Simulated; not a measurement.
Neutral berkelium: order these configurations by energy. All-electron calculation, scalar-relativistic Kohn-Sham, PBEsol, spin-polarised, spherical densities, finite nucleus; Fermi nuclear charge, rms radius of each element as measured or else 0.836 A^(1/3) + 0.57 fm. Program: a radial shooting solver on a logarithmic mesh with Libxc functionals. Open shells are filled with parallel spins first. [Rn] 5f8 6d1 7s2; [Rn] 5f8 7s2 7p1; [Rn] 5f9 6d1 7s1; [Rn] 5f9 7s1 7p1; [Rn] 5f9 7s2.

Answer. From the lowest, in eV above it: [Rn] 5f9 7s2 0.000; [Rn] 5f8 6d1 7s2 1.998; [Rn] 5f9 6d1 7s1 2.182; [Rn] 5f9 7s1 7p1 2.525; [Rn] 5f8 7s2 7p1 3.525.

Run times: 5 timed runs behind this took 0.34 to 3.7 s of wall time each (median 0.37 s), on one thread (processor not recorded).
